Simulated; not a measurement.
System: C4H10OSi, charge 0, multiplicity 1. 
Geometry from a B3LYP-D3(BJ)/def2-TZVP optimisation:
SMILES: C[SiH2]CC(C)=O
```xyz
16

C      2.3071    -0.4258     0.2189
Si     1.1119     0.3991    -0.9550
C     -0.4197     1.0303    -0.0218
C     -1.1798    -0.1115     0.5932
C     -2.3312    -0.6715    -0.2115
O     -0.8648    -0.5806     1.6661
H      3.1546    -0.8535    -0.3200
H      2.6923     0.2922     0.9453
H      1.8084    -1.2228     0.7724
H      1.7372     1.5614    -1.6330
H      0.6599    -0.5540    -2.0007
H     -1.0374     1.5997    -0.7191
H     -0.0628     1.6912     0.7703
H     -3.1368     0.0665    -0.2548
H     -2.7007    -1.5845     0.2492
H     -2.0220    -0.8672    -1.2408
```

Property: atomisation energy (electronic, to ground-state atoms), in kJ/mol. Cores are frozen in the correlated levels unless marked. UHF or UKS for open shells. No spin-orbit coupling. Non-relativistic. The coupled-cluster limit lacks core correlation, which all-electron functionals hold. Basis-set limits of correlation are two-point, X^-3; Hartree-Fock from the larger set.

```json
[
 {"level": "r2SCAN-D4/def2-TZVPD", "program": "unnamed code + dftd4", "atomisation energy (kJ/mol)": "6265.4"},
 {"level": "B3LYP-D4/def2-TZVPD", "program": "unnamed code + dftd4", "atomisation energy (kJ/mol)": "(withheld)"},
 {"level": "PBE0-D4/def2-TZVPD", "program": "unnamed code + dftd4", "atomisation energy (kJ/mol)": "6268.2"},
 {"level": "LC-wPBE/def2-TZVPD", "program": "unnamed code", "atomisation energy (kJ/mol)": "6233.1"},
 {"level": "wB97X/def2-TZVPD", "program": "unnamed code", "atomisation energy (kJ/mol)": "(withheld)"},
 {"level": "CCSD(T)/CBS(cc-pV(T+d)Z,cc-pV(Q+d)Z)", "program": "unnamed code", "atomisation energy (kJ/mol)": "(withheld)"}
]
```

**Question.** Fill in the missing entries.

**Answer.** 
- B3LYP-D4/def2-TZVPD, atomisation energy (kJ/mol): 6248.8
- wB97X/def2-TZVPD, atomisation energy (kJ/mol): 6250.5
- CCSD(T)/CBS(cc-pV(T+d)Z,cc-pV(Q+d)Z), atomisation energy (kJ/mol): 6247.2
